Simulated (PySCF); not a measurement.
# ¹⁵N chemical shifts

- σ from GIAO-PBE0/pcSseg-1
- structure optimised with GFN2-xTB
- program: PySCF
- single conformer, isolated molecule, fast rotation and ring inversion assumed for equivalent nuclei, relativity neglected

Shieldings were converted by a linear fit to measured shifts: ¹⁵N (scatter 6.3 ppm rms vs CH3NO2, solution or neat liquid). Occasional misses reach two or three times the rms, and more in compound classes unlike the fitted ones.

Task: Give the ¹⁵N shifts of `CCC[P@@]1(=N)C=C1CC`, `COC(=O)[Si@@H](N)C[SiH2][SiH3]`, `C=CC[P@@](C)(=N)C(=C)C`, `CCOC(=O)[SiH2]N([SiH3])[SiH3]`, `C[C@@H]1CCNC/C(=C/Cl)C1`.

Result: 
| compound | environment | δ (ppm) |
| --- | --- | --- |
| CCC[P@@]1(=N)C=C1CC | nitrogen bonded to P, H | -367.2 |
| COC(=O)[Si@@H](N)C[SiH2][SiH3] | nitrogen bonded to Si, 2 H | -380.1 |
| C=CC[P@@](C)(=N)C(=C)C | nitrogen bonded to P, H | -353.5 |
| CCOC(=O)[SiH2]N([SiH3])[SiH3] | nitrogen bonded to 3 Si | -417.3 |
| C[C@@H]1CCNC/C(=C/Cl)C1 | amine nitrogen | -344.3 |

Task: Match the shifts -208.1, -338.0, -361.8, -395.2, -417.8 ppm to `COCC(=O)[SiH2]N([SiH3])[SiH3]`, `FC[C@H]1CC[SiH2]N1`, `C=C(O[SiH3])[Si@@H](O)[SiH2]NC`, `C/C=C\[P@]1(=N)C[C@H](C)C1`, `C1=CP1n1cccc1`.

Result: -208.1: C1=CP1n1cccc1 (pyrrole-type ring nitrogen); -338.0: C/C=C\[P@]1(=N)C[C@H](C)C1 (nitrogen bonded to P, H); -361.8: FC[C@H]1CC[SiH2]N1 (nitrogen bonded to C, Si, H, in a 5-membered ring); -395.2: C=C(O[SiH3])[Si@@H](O)[SiH2]NC (nitrogen bonded to C, Si, H); -417.8: COCC(=O)[SiH2]N([SiH3])[SiH3] (nitrogen bonded to 3 Si).

Time and hardware: 10 timed runs behind this (PBE0/pcSseg-1 NMR shielding; inputs of 14 to 24 atoms) needed 42 s to 2.4 min of wall time each (median 85 s), on one thread of various Arm Neoverse and Intel Xeon processors (where recorded). Some hosts were shared with other jobs, which can slow a run.
